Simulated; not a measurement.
`F[C@H]1C[Si@H]1[SiH3]` + `OB(F)F` → `FB(F)O[SiH3]` + `FC1C[SiH2]1`  (cleavage of the Si–Si bond)

Isolated molecules relaxed with PBE0-D4/def2-TZVP; ΔE leaves out vibrations. CCSD(T)/CBS is the MP2 limit (def2-TZVPP, def2-QZVPP) plus CCSD(T) − MP2 in def2-TZVPP, frozen cores. This one scheme is used for every species. Functionals use def2-TZVPP. One conformer a species, not always the lowest.

`F[C@H]1C[Si@H]1[SiH3]`:

Z-matrix (Å, degrees):
```
C
C 1 1.511
Si 1 1.876 2 66.3
F 1 1.372 2 116.0 3 115.4
H 1 1.087 2 116.1 3 -111.9
H 2 1.085 1 117.8 3 116.2
H 2 1.087 1 114.1 3 -107.4
Si 3 2.318 1 118.4 2 101.0
H 3 1.483 1 116.0 2 -104.8
H 8 1.487 3 110.5 1 -147.5
H 8 1.486 3 110.8 1 92.1
H 8 1.485 3 107.8 1 -28.0
```

`OB(F)F`:

```xyz
5

O     1.009   -0.086    0.091
B    -0.295    0.243    0.039
F    -0.669    1.462    0.367
F    -1.229   -0.624   -0.333
H     1.184   -0.995   -0.164
```

`FB(F)O[SiH3]`:

```xyz
8

F    -1.937    0.447    1.909
B    -0.931    0.610    1.071
F    -0.360    1.807    1.022
O    -0.514   -0.406    0.305
Si    0.684   -0.569   -0.834
H     2.002   -0.299   -0.210
H     0.614   -1.966   -1.314
H     0.442    0.377   -1.949
```

`FC1C[SiH2]1`:

```xyz
9

F     1.648    0.313   -1.169
C     0.829    0.427   -0.075
C    -0.656    0.586   -0.366
Si   -0.226   -0.978    0.545
H     1.242    1.134    0.642
H    -0.914    0.423   -1.409
H    -1.169    1.436    0.071
H    -0.473   -1.112    1.997
H    -0.281   -2.229   -0.235
```

```
                species  B2PLYP energy (Eh)
`F[C@H]1C[Si@H]1[SiH3]`          -758.91245
               `OB(F)F`          -300.50721
         `FB(F)O[SiH3]`          -591.12126
          `FC1C[SiH2]1`          -468.32846
```

(1) Work out ΔE.

Largest T1 diagnostic among the species: 0.013.

Answers

(1) ΔE = (-591.12126) + (-468.32846) − (-758.91245) − (-300.50721) = -0.03006 Eh = -78.9 kJ/mol. CCSD(T)/CBS gives -73.4 kJ/mol.

From PBE to PBE0 (25 % exact exchange), in def2-TZVPP and without D4, ΔE moves by −7.8 kJ/mol. In def2-TZVPP, CCSD(T) changes the Hartree–Fock value by +31.3 kJ/mol (the triples alone add +5.0 kJ/mol) and MP2 changes it by +26.3 kJ/mol. The D4 term adds +3.6 kJ/mol with B3LYP and +2.2 kJ/mol with PBE0; it sums over pairs of atoms, weighted by their polarisabilities, and B3LYP, whose exchange is more repulsive, gets the larger term.

B3LYP here is the variant with VWN-RPA as its local correlation; programs differ in this.

Wall-clock times of runs on species here (5 to 12 atoms): PBE0-D4/def2-TZVPP single point (4 runs), 0.75 to 3.7 s each on 2 to 4 threads; MP2/def2-QZVPP single point (3 runs), 12 to 30 s each on 2 to 4 threads; PBE0-D4/def2-TZVP relaxation (4 runs), 7 to 98 s each on 2 to 4 threads; PBE0-D4/def2-TZVP vibrational analysis (3 runs), 20 s to 2 min each on 2 to 4 threads; CCSD(T)/def2-TZVPP single point (4 runs), 7 s to 3.5 min each on 2 to 4 threads; CCSD(T)/def2-QZVPP single point, 68 s on 4 threads. They ran on Arm Neoverse V1 or Intel Xeon Platinum 8259CL (where recorded). Some hosts were shared with other jobs. The program was a development build.
